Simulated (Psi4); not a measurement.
Cl3Ga, triplet (typed; the unrestricted solution is spin-contaminated), at a GFN2-xTB geometry (such geometries of metal compounds can be far from the true shape) (a higher spin typed on purpose: for a closed-shell molecule this is an excited state), with bond 2-1 at 1.3 times its length.

The Psi4 input:
```
memory 2 GB

molecule {
0 3
Ga   -0.45767992    0.06399269    0.53548351
Cl   -2.09094523   -1.71777396   -0.92585888
Cl    0.69151346    1.64016877   -0.81695315
Cl    1.85711718   -0.45026428    0.42910924
}

set {
  basis def2-svp
  reference uhf
}

energy('scf')
print_variables()
```

**Question.** Predict the total energy from HF/def2-SVP (Psi4).

**Answer.** -3301.0711 Eh

**Question.** What is the computed <S^2> (HF/def2-SVP)?

**Answer.** 2.105

**Question.** What is the computed nuclear repulsion energy (HF/def2-SVP)?

**Answer.** 460.5060 Eh

**Question.** Predict the dipole moment from HF/def2-SVP.

**Answer.** 3.64 D

These values belong to the state on which the SCF converged, which isn't shown to be the lowest.
